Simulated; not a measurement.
input.yaml

```yaml
crystal:
  periodic: [false, false, false]
  atoms:
    - { symbol: B, position_ang: [0.0, 0.0, 0.0] }
    - { symbol: Cl, position_ang: [0.0, 0.0, 2.21] }
    - { symbol: O, position_ang: [1.2211, 0.0, -0.705] }
    - { symbol: H, position_ang: [1.5209, -0.9519, -0.8599] }
    - { symbol: O, position_ang: [-1.2211, 0.0, -0.705] }
    - { symbol: H, position_ang: [-1.7308, -0.8467, -0.4965] }
    - { symbol: H, position_ang: [0.0668, 1.4124, 0.4698] }
    - { symbol: H, position_ang: [0.0595, 1.2578, 1.3665] }
basis:
  gaussian: { orbitals: def2-SVP }
hamiltonian:
  xc: { name: BHLYP }
relax:
  f_tol: 0.15
  max_steps: 25
  restrain:
    - { distance: [0, 6], at: 2.39, k: 30.0 }
    - { distance: [7, 1], at: 2.57, k: 30.0 }
    - { distance: [0, 1], at: 1.86, k: 30.0 }
    - { distance: [7, 6], at: 0.66, k: 30.0 }
output:
  orbitals: {}
```

Run as:

```bash
$ dft run input.yaml --threads 1 --pin off --max-ram 2048MiB --backend cpu --events-out ev --progress --plain --runs-dir out
```

Hardware: 1 thread of Arm Neoverse V1, on a shared host.

Problem. Roughly how long does this run take, and how much memory?

Solution. 36 s, with a peak of 0.15 GiB, for 10 ionic steps.
